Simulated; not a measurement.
All-electron atom: Kr3+ in [Ar] 3d10 4s2 4p3.

Method: scalar-relativistic Kohn-Sham, PBE, spin-unpolarised, spherical densities, finite nucleus; Fermi nuclear charge, rms radius 4.1884 fm; computed with a radial shooting solver on a logarithmic mesh with Libxc functionals.

Energy parts (hartree):
total: -2787.42870
kinetic: 2851.29345
electron-nucleus: -6675.25012
Hartree: 1131.76278
exchange-correlation: -95.23481

Orbitals (lengths in bohr, moments of r in powers of bohr; <r^-3> diverges for s and p1/2):
orbital,occ.,eigenvalue (hartree),<r^2>,<r>,<1/r>,<r^-3>
1s,2,-521.8333,0.002318,0.04149,36.76,-
2s,2,-70.01979,0.03970,0.1835,8.164,-
2p,6,-62.08543,0.03136,0.1601,7.984,1495
3s,2,-11.18641,0.3228,0.5300,2.701,-
3p,6,-8.65843,0.3411,0.5400,2.549,222.2
3d,10,-4.47408,0.3766,0.5535,2.277,27.04
4s,2,-2.17199,2.427,1.465,0.9106,-
4p,3,-1.59209,3.151,1.663,0.7915,25.12
4d,0,-0.81644,6.294,2.335,0.5531,1.781
5s,0,-0.74598,12.59,3.357,0.3925,-

The highest occupied level is 4p at -43.323 eV. The electron density at the nucleus is 5.016e+04 e/bohr^3 (large components only).

Time and hardware: the run behind this took 0.13 s (wall time) on one thread (processor not recorded).
